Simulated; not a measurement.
Reactions of `[NH2][Zr]([Cl])([Cl])[Cl]`.

Computed with an electronic-structure code on PBE0-D4/def2-TZVP structures; ΔE is electronic, products minus reactants. CBS: MP2 limit from def2 TZ/QZ plus the TZ coupled-cluster correction, frozen cores. This one scheme is used for every species. DFT in def2-TZVPP. def2 core potentials past Kr. For Ga, I, Zr outer-core shells are correlated without core-valence functions, which leaves a few kJ/mol of doubt a bond. Scalar relativity is left out up to krypton. Each species was taken in one conformer, which may not be the lowest.

| reaction | ωB97X-V (kJ/mol) | HF/CBS(def2) (kJ/mol) |
| --- | --- | --- |
| `[NH2][Zr]([Cl])([Cl])[Cl]` + `FC([SiH3])S` → `[F][Zr]([Cl])([Cl])[Cl]` + `NC([SiH3])S` | -119 | -116 |
| `[NH2][Zr]([Cl])([Cl])[Cl]` + `CC(C)N` → `CC(C)[NH][Zr]([Cl])([Cl])[Cl]` + NH₃ | -12 | 5 |
| `[NH2][Zr]([Cl])([Cl])[Cl]` + H₂O → `[OH][Zr]([Cl])([Cl])[Cl]` + NH₃ | -72 | -76 |
| `[NH2][Zr]([Cl])([Cl])[Cl]` + `[Cl][Ga]([Cl])[I]` → `[Cl][Zr]([Cl])([Cl])[I]` + `[NH2][Ga]([Cl])[Cl]` | 10 | 10 |

Task: Give the CCSD(T)/CBS values in the same order. (An estimate is asked.)

Result: The calculation gave: -118, -19, -66, -2 kJ/mol.

Largest T1 diagnostic: 0.016, for `[F][Zr]([Cl])([Cl])[Cl]`.

Wall-clock times of runs on species here: CCSD(T)/def2-TZVPP single point (12 runs), 0.3 s to 5.3 min each. They ran on 2 to 4 threads of various AMD EPYC, Arm Neoverse and Intel Xeon processors (where recorded), plus one NVIDIA H100 GPU for one of the runs. Some shared hosts and GPUs; development build.
